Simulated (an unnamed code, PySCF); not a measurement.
Reaction 2 R1 → P1, each structure at its B3LYP-D3(BJ)/def2-TZVP stationary point, reached from a drawn start (curvature not checked).
R1, HF (SMILES F) (charge 0, multiplicity 1):
```xyz
2

F      0.000     0.000     0.462
H      0.000     0.000    -0.462
```
P1, F2H2 (SMILES F.F) (charge 0, multiplicity 1):
```xyz
4

F      0.00000    -0.24050    -1.65261
H      0.00000    -0.36468    -0.72911
F      0.00000    -0.14302     1.06177
H      0.00000     0.74820     1.31975
```

P less R. No zero-point or thermal terms. One arrangement of each flexible species, with no search for the lowest. No counterpoise correction.

Correlated levels freeze the cores. CBS(a, b) extrapolates the correlation energy as X⁻³ and adds the Hartree–Fock energy of set b.

Programs: unnamed code (Gaussian orbitals); PySCF for the D3/D4 terms. No computed number here is a measurement.

Question: What reaction energy does CCSD(T)/CBS(aug-cc-pVTZ, aug-cc-pVQZ) give?

Answer: -4.6 kcal/mol

Question: Give the reaction energy at the level BHLYP-D4/def2-TZVPPD.

Answer: -5.0 kcal/mol

Question: What is the computed reaction energy (SCS-MP2/aug-cc-pVQZ)?

Answer: -4.3 kcal/mol

The unnamed code is an electronic-structure program.
